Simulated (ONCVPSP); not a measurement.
## PBE ONCV dataset for ruthenium, fully relativistic all-electron reference.

```
Element                 : ruthenium (Ru)
Generator               : ONCVPSP 4.0.1
Type                    : optimised norm-conserving Vanderbilt (ONCV)
Functional              : PBE
Relativity              : fully relativistic
Frozen core             : [Kr]
Valence charge          : 8
Reference configuration : 4d5 (charge +3)
Partial waves           : s scattering state at 0.24 Ha: rc 1.35 bohr, ncon 4, nbas 8, qcut 5.6 1/bohr, 2 projectors, debl 1.8 Ha; p scattering state at 0.3 Ha: rc 1.70 bohr, ncon 4, nbas 8, qcut 4.4 1/bohr, 2 projectors, debl 3.6 Ha; 4d: rc 1.70 bohr, ncon 3, nbas 8, qcut 9.5 1/bohr, 2 projectors, debl 1.5 Ha
Local potential         : polynomial inside 1.35 bohr (lpopt 5, dvloc0 3 Ha)
Core correction         : Teter function, fcfact 5, rcfact 1.4
```

Open shells are filled in proportion to 2j + 1.

(1) Does this generation succeed?

Results:

(1) No. ONCVPSP 4.0.1 stopped with "ERROR pspot: first pseudo wave function has node, program will stop": the optimised pseudo-wave of the first projector has a node, so the radial equation cannot be inverted for a potential. It happened in the s channel.

Time and hardware: the ONCVPSP run behind this lasted 0.51 s of wall time on one thread (processor not recorded).
